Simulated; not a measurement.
Og I, configuration [Rn] 5f14 6d10 7s2 7p6 (a chosen configuration; the ground configuration is not known). Calculated with a radial shooting solver on a logarithmic mesh with Libxc functionals: scalar-relativistic Kohn-Sham, BP86, spin-polarised, spherical densities, finite nucleus; Fermi nuclear charge, rms radius 6.14 fm (estimated from 0.836 A^(1/3) + 0.57 fm).

Local quantities along the radius. ELF = 1/(1 + alpha^2) is the electron localisation function; alpha = (tau - tau_W)/tau_unif compares the Pauli kinetic energy density with that of the uniform gas (summed over spins); s = |grad rho|/(2 (3 pi^2)^(1/3) rho^(4/3)) is the reduced gradient. tau is taken from the large components.

r (bohr)     ELF    alpha       s
0.0009413  1.000  0.01619  0.9895
0.001096   1.000  0.01899  0.9383
0.001286   0.999  0.02275  0.8923
0.001509   0.999  0.02767  0.8543
0.001757   0.999  0.03386  0.8256
0.002062   0.998  0.04265  0.8028
0.002419   0.997  0.05493  0.7878
0.002839   0.995  0.07248  0.7804
0.003305   0.991  0.09672  0.7803
0.003879   0.982   0.1348  0.7870
0.004552   0.964   0.1937  0.7993
0.005299   0.927   0.2805  0.8133
0.006219   0.849   0.4224  0.8244
0.007298   0.711   0.6371  0.8201
0.008564   0.537   0.9288  0.7826
0.00997    0.400    1.224  0.7003
0.0117     0.334    1.411  0.5671
0.01373    0.356    1.346  0.4241
0.01598    0.451    1.104  0.3271
0.01876    0.591   0.8319  0.2890
0.02201    0.706   0.6458  0.3058
0.02583    0.758   0.5656  0.3562
0.03007    0.742   0.5889  0.4175
0.03529    0.645   0.7420  0.4729
0.04141    0.477    1.048  0.4765
0.04821    0.359    1.336  0.3904
0.05657    0.377    1.286  0.2519
0.06639    0.524   0.9534  0.1903
0.07791    0.663   0.7137  0.2321
0.0907     0.687   0.6743  0.3190
0.1064     0.575   0.8602  0.4010
0.1249     0.389    1.253  0.3779
0.1454     0.359    1.336  0.2347
0.1706     0.527   0.9477  0.1620
0.2002     0.679   0.6876  0.2383
0.235      0.674   0.6959  0.3797
0.2736     0.501   0.9985  0.4946
0.321      0.305    1.511  0.4202
0.3767     0.394    1.240  0.2140
0.4386     0.600   0.8162  0.2120
0.5147     0.642   0.7474  0.3241
0.604      0.547   0.9099  0.4287
0.7088     0.446    1.115  0.4592
0.8251     0.452    1.102  0.4323
0.9683     0.530   0.9421  0.4385
1.136      0.557   0.8912  0.5035
1.323      0.513   0.9752  0.5787
1.552      0.455    1.093  0.6300
1.822      0.457    1.091  0.6491
2.138      0.526   0.9490  0.6812
2.489      0.608   0.8034  0.7694
2.921      0.650   0.7337  0.9528
3.427      0.619   0.7844   1.266
3.99       0.508   0.9851   1.756
4.682      0.311    1.488   2.639
5.495      0.121    2.689   4.258
6.448      0.029    5.821   7.334
7.507      0.005    14.28   13.12
8.809      0.001    44.27   26.63

On this mesh the ELF has minima near r = 0.012, 0.048, 0.15, 0.32, 0.71, 1.6 bohr, which separate the shells, and maxima near 0.026 (0.76), 0.091 (0.69), 0.20 (0.68), 0.51 (0.64), 1.1 (0.56), 2.9 (0.65).

Self-consistent cycle (total energy in hartree, residual of the potential): 1: -54167.30969, 2e+01; 2: -54168.54362, 1e+01; 3: -54162.54114, 2e+00; 4: -54161.37681, 2e-01; 5: -54161.35685, 2e-02; 6: -54161.36765, 3e-03; 7: -54161.36824, 3e-04; 8: -54161.36835, 2e-04; 9: -54161.36834, 5e-05; 10: -54161.36834, 1e-05; 11: -54161.36834, 2e-07; 12: -54161.36834, 3e-08; 13: -54161.36834, 2e-08.

Cost: the calculation behind this needed 0.46 s (wall time) on one thread (processor not recorded).
